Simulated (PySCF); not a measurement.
**Which setting was changed?**

PySCF (NMR shieldings with GIAOs, density fitting), isolated neutral molecules in closed-shell states, PBE0-D3(BJ)/def2-TZVP geometries kept fixed through all settings. Starting from PBE0/pcSseg-2, one thing was changed at a time: the functional to wB97X-D, the functional to KT3, the functional to B97-2.

Changes against PBE0/pcSseg-2 in 7 molecules:

| molecule | changed to | mean 17O shielding (ppm) | mean 13C shielding (ppm) | HOMO energy (eV) | mean 1H shielding (ppm) |
| --- | --- | --- | --- | --- | --- |
| c1nnco1 | wB97X-D | +3.1 | -1.6 | -1.95 | +0.14 |
| c1nnco1 | KT3 | +5.6 | +9.5 | +1.42 | +0.13 |
| c1nnco1 | B97-2 | +3.9 | +2.2 | +0.29 | +0.13 |
| C=CC(=O)OCC | wB97X-D | +2.9 | -0.6 | -1.93 | +0.11 |
| C=CC(=O)OCC | KT3 | +8.8 | +4.5 | +1.53 | +0.19 |
| C=CC(=O)OCC | B97-2 | +5.3 | +1.2 | +0.31 | +0.14 |
| O=C1CCOCC1 | wB97X-D | +2.4 | +0.1 | -1.91 | +0.16 |
| O=C1CCOCC1 | KT3 | +16.9 | +0.3 | +1.40 | +0.02 |
| O=C1CCOCC1 | B97-2 | +8.5 | +0.6 | +0.28 | +0.12 |
| OCC(Cl)(Cl)Cl | wB97X-D | +3.6 | +1.2 | -1.92 | +0.16 |
| OCC(Cl)(Cl)Cl | KT3 | -17.3 | -4.4 | +1.44 | -0.01 |
| OCC(Cl)(Cl)Cl | B97-2 | -1.9 | -0.4 | +0.28 | +0.09 |
| O=C(O)c1ccccc1F | wB97X-D | +1.4 | -1.5 | -1.74 | +0.08 |
| O=C(O)c1ccccc1F | KT3 | +10.4 | +8.7 | +1.06 | +0.41 |
| O=C(O)c1ccccc1F | B97-2 | +5.3 | +2.2 | +0.26 | +0.18 |
| COC(=O)C1CC1 | wB97X-D | +1.2 | -0.3 | -1.93 | +0.11 |
| COC(=O)C1CC1 | KT3 | +9.7 | +0.3 | +1.53 | +0.11 |
| COC(=O)C1CC1 | B97-2 | +4.5 | 0.0 | +0.32 | +0.12 |
| N#CC(N)=O | wB97X-D | -1.2 | -1.5 | -1.93 | +0.13 |
| N#CC(N)=O | KT3 | +32.8 | +9.6 | +1.53 | +0.17 |
| N#CC(N)=O | B97-2 | +10.0 | +2.0 | +0.31 | +0.13 |

For `C=CCOC(C)=O` the PBE0/pcSseg-2 run gave mean 17O shielding 5.1 ppm, mean 13C shielding 76.0 ppm, HOMO energy -7.77 eV, mean 1H shielding 27.42 ppm. The changed runs lost their labels:

| run | mean 17O shielding (ppm) | mean 13C shielding (ppm) | HOMO energy (eV) | mean 1H shielding (ppm) |
| --- | --- | --- | --- | --- |
| A | 15.1 | 80.7 | -6.40 | 27.61 |
| B | 7.5 | 75.4 | -9.64 | 27.53 |
| C | 10.8 | 77.3 | -7.49 | 27.56 |

Task: Which run belongs to which change?

Result: A: KT3; B: wB97X-D; C: B97-2.

| run | change of mean 17O shielding (ppm), here / mean of the others | change of mean 13C shielding (ppm), here / mean of the others | change of HOMO energy (eV), here / mean of the others | change of mean 1H shielding (ppm), here / mean of the others | next best match |
| --- | --- | --- | --- | --- | --- |
| A | +10.0 / +9.6 | +4.7 / +4.1 | +1.37 / +1.42 | +0.19 / +0.15 | B97-2 |
| B | +2.4 / +1.9 | -0.6 / -0.6 | -1.87 / -1.90 | +0.11 / +0.13 | B97-2 |
| C | +5.7 / +5.1 | +1.3 / +1.1 | +0.28 / +0.29 | +0.14 / +0.13 | KT3 |

Each run is given to the change whose mean effect on the other molecules lies nearest, every quantity measured in units of its scatter between molecules.

Task: Would one quantity have been enough? Give each run to the change with the nearest mean effect on that quantity alone.

Result: mean 17O shielding: 3 of 3 runs rightly; mean 13C shielding: 3 of 3 runs rightly; HOMO energy: 3 of 3 runs rightly; mean 1H shielding: 2 of 3 runs rightly.

Only sets that this rule tells apart clearly are shown.

Wall times with 7 to 15 atoms in the input: B97-2/pcSseg-2 NMR shielding (8 runs), 8.6 to 71 s each; PBE0/pcSseg-2 NMR shielding (8 runs), 11 to 85 s each; KT3/pcSseg-2 NMR shielding (8 runs), 13 to 94 s each; wB97X-D/pcSseg-2 NMR shielding (8 runs), 12 to 86 s each. They ran on 1 to 2 threads of various AMD EPYC, Arm Neoverse and Intel Xeon processors. Each time covers all that its run computed. The hosts were shared with other jobs.
